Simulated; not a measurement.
Polarisability of the zinc ion Zn+, [Ar] 3d10 4s1, at imaginary frequency. Method: scalar-relativistic Kohn-Sham, LDA (Slater exchange, Perdew-Wang correlation), spin-polarised, spherical densities, finite nucleus; open shells are filled with parallel spins first; Fermi nuclear charge, rms radius 3.9283 fm; computed with a radial shooting solver on a logarithmic mesh with Libxc functionals. Response by self-consistent Sternheimer equations with the Hartree and adiabatic LDA kernel, the relativistic mass of each level held fixed and spin-orbit coupling left out.

| w (hartree) | alpha1(iw) (bohr^3) | alpha2(iw) (bohr^5) |
|---|---|---|
| 0.00266 | 16.03 | 66.16 |
| 0.0143 | 15.99 | 66.10 |
| 0.0360 | 15.78 | 65.74 |
| 0.0697 | 15.13 | 64.60 |
| 0.118 | 13.75 | 61.94 |
| 0.186 | 11.53 | 56.85 |
| 0.280 | 8.854 | 48.77 |
| 0.413 | 6.332 | 38.10 |
| 0.605 | 4.333 | 26.67 |
| 0.892 | 2.884 | 16.69 |
| 1.35 | 1.859 | 9.404 |
| 2.12 | 1.122 | 4.748 |
| 3.59 | 0.5923 | 2.067 |
| 6.94 | 0.2395 | 0.6926 |
| 17.5 | 0.05479 | 0.1311 |

Static values: alpha1 = 16.03 bohr^3 (2.375 angstrom^3; uncoupled 22.88), alpha2 = 66.17 bohr^5, alpha3 = 590.6 bohr^7. C6 = 66.97, C8 = 1635, triple-dipole C9 = 729.4 atomic units. One-pole (London) frequency 4 C6 / (3 alpha1^2) = 0.348 hartree, against 0.543 for minus the highest occupied eigenvalue.

Timing: the calculation behind this needed 0.73 s of wall time on one thread (processor not recorded).
